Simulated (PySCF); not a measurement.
Gas-phase equilibrium of 1 mol SF6, 67 mol O2 at 1400 K and 1.00 bar, among 22 species (S2O, SO2, SF6, O2, F2, O, S2, SF, SOF2, S6, F, FO, O3, SO, S8, SF2, S, SF3, F2O, SF4, SF5, SO3). Only gases are allowed; each row takes one source of thermochemistry for all species, and Cantera finds the minimum.

Computed with PySCF and rigid-rotor harmonic-oscillator thermochemistry at 1 bar. S°(298 K) at PBE0/def2-TZVP differs from the NASA 1993 table for SF4 (-5 J/mol/K); whether the harmonic model or the table's entry is off was not settled. † marks an energy on the PBE0/def2-TZVP geometry and frequencies; other levels use their own. MP2 freezes the core. Open shells (unrestricted) among the columns below: O2 (multiplicity 3), O (multiplicity 3, electronic degeneracy 9), F (multiplicity 2, electronic degeneracy 6); the rest are closed-shell singlets. Spin-orbit splitting is ignored; it lowers the true energy and changes the entropy of O, F. MP2 isn't extrapolated to the basis-set limit. The harmonic model lacks anharmonicity and excited electronic states, which grow with temperature; levels with a mode under 35 cm⁻¹ are left out.

Molecules larger than those listed are left out. Table species left out: FO2, FS2F (FSSF), SO2F2, S2F2 (SSF2).

Mole fractions:

| thermochemistry | x O2 | x O | x F | x SF6 | x SF4 | x SO2 |
|---|---|---|---|---|---|---|
| BLYP/def2-TZVP† | 0.96 | 7.5e-8 | 0.024 | 0.0029 | 0.0064 | 5.7e-8 |
| HF/def2-TZVP† | 0.024 | 0.92 | 0.044 | <1e-12 | <1e-12 | 0.0053 |
| MP2/def2-TZVPP† | 0.98 | 4.4e-7 | 0.0063 | 0.013 | 2.3e-5 | 1.7e-6 |
| PBE/def2-SVP | 0.98 | 6.5e-9 | 0.0039 | 0.011 | 0.0025 | 3.5e-9 |
| r2SCAN/def2-TZVP† | 0.98 | 2.0e-7 | 0.0084 | 0.012 | 0.00022 | 1.6e-7 |
| ωB97M-V/def2-TZVP† | 0.97 | 6.4e-7 | 0.014 | 0.011 | 0.00024 | 3.2e-7 |
The most sensitive of these is SF6: it spans a factor of 10^10.1 over these rows; at this temperature one factor of ten is RT ln 10 = 27 kJ/mol.
